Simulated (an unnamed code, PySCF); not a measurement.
Complex: PH3 (SMILES P) (first 4 atoms) with HI (SMILES I); geometry from B3LYP-D3(BJ)/def2-TZVP, rigid monomers moved along the line of their centres of mass till P1···H6 is 3.61 Å.
(charge 0, multiplicity 1):
```xyz
6

P     -0.4959    -0.5533     0.4139
H     -1.8481    -0.6696     0.0101
H     -0.1615     0.3996    -0.5789
H     -0.0545    -1.6663    -0.3421
I      0.8077     0.1013     5.4504
H      0.4069    -0.1031     3.8831
```

Interaction energies are E(AB) − E(A) − E(B) at the monomers' geometry in the complex; basis-set methods are counterpoise corrected. Rows marked so take none.

Correlated levels freeze the cores. Filled d and f shells under p-block atoms count as core. CBS(a, b) extrapolates the correlation energy as X⁻³ and adds the Hartree–Fock energy of set b. Rows in 3-21G, LANL2DZ carry no dispersion term and start afresh at each structure; the Pople sets are all-electron and without relativity. LANL2DZ brings its own core potentials from Na on.

Codes used: unnamed code; PySCF for 3-21G rows, LANL2DZ rows, the dispersion terms. Each number belongs to the level named beside it. In def2 rows elements past Kr take small-core potentials, without spin–orbit coupling.

```json
[
 {"level": "HF/def2-TZVPPD", "interaction energy (kJ/mol)": "-3.0"},
 {"level": "r2SCAN/def2-TZVPPD", "interaction energy (kJ/mol)": "___"},
 {"level": "B3LYP/3-21G (no counterpoise)", "interaction energy (kJ/mol)": "-5.4"},
 {"level": "B3LYP/LANL2DZ (no counterpoise)", "interaction energy (kJ/mol)": "-5.2"},
 {"level": "B3LYP-D3(BJ)/def2-TZVPPD", "interaction energy (kJ/mol)": "-5.1"},
 {"level": "wB97X-V/def2-TZVPPD", "interaction energy (kJ/mol)": "-5.1"},
 {"level": "CCSD/def2-SVPD", "interaction energy (kJ/mol)": "-4.5"},
 {"level": "CCSD(T)/def2-SVPD", "interaction energy (kJ/mol)": "-4.8"},
 {"level": "MP2/CBS(def2-TZVPPD, def2-QZVPPD) + ΔCCSD(T)/def2-TZVPPD", "interaction energy (kJ/mol)": "-4.9"}
]
```

Task: Complete the blanks.

Result: 
- r2SCAN/def2-TZVPPD, interaction energy (kJ/mol): -3.9
